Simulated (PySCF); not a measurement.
## Nuclear repulsion and electron count by hand

System: B2F3, charge +1, singlet, at a GFN2-xTB geometry (a state made from the parent by changing its charge). Level: CCSD(T)/STO-3G in PySCF. Sums are taken with unrounded values, so a last digit can differ.

Coordinates (Å):

```
atom         x         y         z
----  --------  --------  --------
F1     2.31495  -0.25956   0.00875
B2     1.11718  -0.12526   0.00422
B3    -0.65557   0.07350  -0.00248
F4    -1.16257   1.24631   0.11347
F5    -1.40883  -0.95800  -0.12319
```

Question: Work out the nuclear repulsion energy and the numbers of alpha and beta electrons.

Answer: In atomic units each pair adds Z_i Z_j / r_ij, with r in bohr (1 bohr = 0.529177 Å).
| pair | r (Å) | r (bohr) | Z_i Z_j | term (Eh) |
|---|---|---|---|---|
| F1-B2 | 1.2053 | 2.2776 | 45 | 19.7572 |
| F1-B3 | 2.9891 | 5.6487 | 45 | 7.9665 |
| F1-F4 | 3.7910 | 7.1640 | 81 | 11.3066 |
| F1-F5 | 3.7910 | 7.1640 | 81 | 11.3066 |
| B2-B3 | 1.7839 | 3.3710 | 25 | 7.4161 |
| B2-F4 | 2.6628 | 5.0319 | 45 | 8.9429 |
| B2-F5 | 2.6628 | 5.0319 | 45 | 8.9429 |
| B3-F4 | 1.2830 | 2.4244 | 45 | 18.5610 |
| B3-F5 | 1.2830 | 2.4244 | 45 | 18.5610 |
| F4-F5 | 2.2306 | 4.2152 | 81 | 19.2160 |
The sum is 131.9768 Eh; PySCF gives 131.9768 Eh. The atomic numbers add up to 37, so at charge +1 there are 36 electrons; multiplicity 1 means 0 unpaired, so 18 alpha and 18 beta.
